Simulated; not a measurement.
`CO[SiH2]N` + `O[SiH](O)O` → `CO[SiH2]O[SiH](O)O` + NH₃  (ligand exchange at the Si–N bond)

Computed with an electronic-structure code on PBE0-D4/def2-TZVP structures; ΔE is electronic, products minus reactants. CCSD(T)/CBS is the MP2 limit (def2-TZVPP, def2-QZVPP) plus CCSD(T) − MP2 in def2-TZVPP, frozen cores. This one scheme is used for every species. DFT in def2-TZVPP. B3LYP here is the variant with VWN-RPA as its local correlation; programs differ in this. Each species was taken in one conformer, which may not be the lowest.

| level | ΔE (eV) |
| --- | --- |
| PBE0-D4 | -0.65 |
| ωB97M-V | -0.67 |
| PBE | -0.57 |
| B3LYP | -0.63 |
| MP2/def2-TZVPP | -0.70 |
| SCS-MP2/def2-TZVPP | -0.70 |
| CCSD/def2-TZVPP | -0.71 |
| HF/def2-QZVPP | -0.73 |

**Question.** What does CCSD(T)/CBS give? (An estimate is asked.)

**Answer.** The program gave: -0.71 eV. The listed levels differ from it by 0.06, 0.04, 0.14, 0.08, 0.01, 0.01, 0.00, -0.02 eV.

Largest T1 diagnostic among the species: 0.012.

The D4 term adds −0.08 eV with B3LYP and −0.05 eV with PBE0; it sums over pairs of atoms, weighted by their polarisabilities, and B3LYP, whose exchange is more repulsive, gets the larger term. From PBE to PBE0 (25 % exact exchange), in def2-TZVPP and without D4, ΔE moves by −0.03 eV.

CCSD(T)/CBS has its own doubt, a few kJ/mol and more with outer-core shells, so smaller differences from it don't rank the levels.

Wall times of runs on species here (4 to 15 atoms): PBE0-D4/def2-TZVPP single point (4 runs), 0.46 to 8.5 s each on 2 threads, plus one NVIDIA H100 GPU for one of the runs; PBE0-D4/def2-TZVP vibrational analysis (2 runs), 7.5 to 90 s each on 2 threads. The processor was AMD EPYC 7R13 (where recorded). Some hosts and some GPUs were shared, so the times are rough. The program was a development build.
